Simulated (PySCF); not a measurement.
Isomers of C5H6Si.

All values: B3LYP/def2-SVPD (PySCF) at GFN2-xTB geometries, gas phase, one conformer each. Core orbitals are frozen in the response; Δα² is half the sum of the squared differences of the principal polarisabilities.

**Question.** Rank by HOMO–LUMO gap, lowest first.
A. `[CH:1]#[C:2][SiH2:3][CH:4]1[CH:5]=[CH:6]1` with C2–Si3–C4–C5 -151°
B. `C#CC1=CC[SiH2]1`
C. `C#CC1([SiH3])C=C1`

**Answer.** B (5.58 eV), A (6.07 eV), C (6.21 eV).

**Question.** Rank by HOMO energy, highest first.
A. `[SiH2]1C=C(C#C)C1`
B. `[CH:1]#[C:2][SiH2:3][CH:4]1[CH:5]=[CH:6]1` with C2–Si3–C4–C5 -151°
C. `C#CC1([SiH3])C=C1`

**Answer.** B (-6.76 eV), A (-6.92 eV), C (-7.10 eV).

All values together:

```csv
SMILES,μ (D),HOMO (eV),LUMO (eV),α (Å³),Δα (Å³)
C#CC1([SiH3])C=C1,1.25,-7.10,-0.89,12.14,3.66
C#C[SiH2]C1C=C1,1.17,-6.76,-0.69,11.94,5.55
C#CC1=C[SiH2]C1,0.19,-6.92,-1.37,12.84,9.74
C#CC1=CC[SiH2]1,0.94,-6.71,-1.13,12.83,7.91
```

Conformers: `[CH:1]#[C:2][SiH2:3][CH:4]1[CH:5]=[CH:6]1` with C2–Si3–C4–C5 -151°.

Timing: 4 timed runs behind this (TDDFT B3LYP/def2-SVPD; inputs of 12 atoms) took 24 to 37 s of wall time each, on one thread of Arm Neoverse N1 or Arm Neoverse V2. The hosts were shared, so the times are rough.
